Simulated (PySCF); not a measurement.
Finite-field polarisability of Ge⁻ (germanium, charge -1)

[Ar] 3d10 4s2 4p3, high-spin 4S determinant. Computed with PySCF 2.14 in aug-cc-pVTZ-PP with one added diffuse shell each of s, d, f type with ECP10MDF (7s5p5d3f, 68 functions), with a scalar-relativistic core potential. Frozen: 3s2 3p6 3d10. Energy changes in a uniform field (μhartree):

```json
{"axis": "x", "F (au)": "0.0011", "HF": "-93.071", "MP2": "-96.480", "CCSD": "-98.414", "CCSD(T)": "-100.946"}
{"axis": "x", "F (au)": "0.0022", "HF": "-374.273", "MP2": "-387.838", "CCSD": "-395.741", "CCSD(T)": "-405.983"}
```

Derive α along x at CCSD(T) from the two fields.

With ΔE = −αF²/2 − γF⁴/24, α = −(16 ΔE(F) − ΔE(2F))/(6F²) = 166.5 bohr³.

And the mean polarisability at each level?

HF 153.6, MP2 159.2, CCSD 162.4, CCSD(T) 166.5 bohr³.

The polarisability of an anion needs two sets of diffuse s and p functions; this basis lacks them, so these values show the method and not the converged property.
